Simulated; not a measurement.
The numbers below are computed, except where a source is named.
All-electron atom: Ac2+ in [Rn] 7s1. Code: a radial shooting solver on a logarithmic mesh with Libxc functionals. Model: non-relativistic Kohn-Sham, PBEsol, spin-unpolarised, spherical densities, point nucleus; relativity is left out, which matters for an element this heavy.

Radial electron density D(r) = 4 pi r^2 rho(r):

```
   r/bohr * D(r) (the largest magnitude, 160, reaches the edge; | marks zero)
0.0009139 | *
 0.001269 |  *
 0.001747 |    *
 0.002406 |       *
  0.00334 |             *
   0.0046 |                    *
 0.006334 |                            *
 0.008723 |                                   *
  0.01211 |                                       *
  0.01668 |                                     *
  0.02297 |                                    *
  0.03188 |                                          *
   0.0439 |                                                     *
  0.06046 |                                                      *
  0.08326 |                                               *
   0.1156 |                                                    *
   0.1592 |                                                 *
   0.2192 |                                  *
   0.3043 |                                      *
    0.419 |                            *
   0.5771 |            *
   0.7947 |          *
    1.103 |     *
    1.519 |  *
    2.092 | *
    2.904 |*
        4 *
    5.508 *
    7.585 *
    10.53 *
```

D(r) has 4 maxima, at r = 0.0127, 0.0524, 0.131, 0.319 bohr, and minima at 0.0217, 0.0874, 0.232 bohr, inside which lie 1.91, 11.43, 30.70 electrons.

Timing: the run behind this took 0.13 s of wall time on one thread (processor not recorded).
